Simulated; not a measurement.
Input (CCSD(T)/aug-cc-pV(D+d)Z): A basis named .json is the Basis Set Exchange file of that set.

Input:
```yaml
crystal:
  periodic: [false, false, false]
  atoms:
    - {symbol: Si, position_ang: [-0.00000000, -0.00000000, -0.10099473]}
    - {symbol: H, position_ang: [0.00000000, 0.00000000, 1.41392619]}
basis:
  gaussian:
    orbitals: aug-cc-pV_D+d_Z.json
total_charge: 1
magnetization: {spin_polarized: false}
correlation: {method: ccsd_t, electrons: outside_noble_gas}
output: {forces: true}
```

End of the output:

```
cycle   2  -2.28380703 eV  change   -2.3e-1 eV  update   2.8e-2
cycle   3  -2.28948017 eV  change   -5.7e-3 eV  update   6.3e-3
cycle   4  -2.29180283 eV  change   -2.3e-3 eV  update   1.5e-3
cycle   5  -2.29127235 eV  change    5.3e-4 eV  update   5.2e-4
cycle   6  -2.29108657 eV  change    1.9e-4 eV  update   2.0e-4
cycle   7  -2.29124322 eV  change   -1.6e-4 eV  update   5.0e-5
cycle   8  -2.29121567 eV  change    2.8e-5 eV  update   9.9e-6
cycle   9  -2.29120704 eV  change    8.6e-6 eV  update   2.7e-6
cycle  10  -2.29121030 eV  change   -3.3e-6 eV  update   7.5e-7
perturbative correction -0.03293435 eV, -0.0012103149 hartree
the calculation of the forces begins
Total energy: -7870.69992735 eV, -289.2428873783 hartree
Atom 0 at    -0.000000    -0.000000    -0.100995 Å, force     0.000000    -0.000000    -0.032463 eV/Å
Atom 1 at     0.000000     0.000000     1.413926 Å, force    -0.000000     0.000000     0.032463 eV/Å
Dipole moment:    -0.000000     0.000000     0.031662 e Å
```
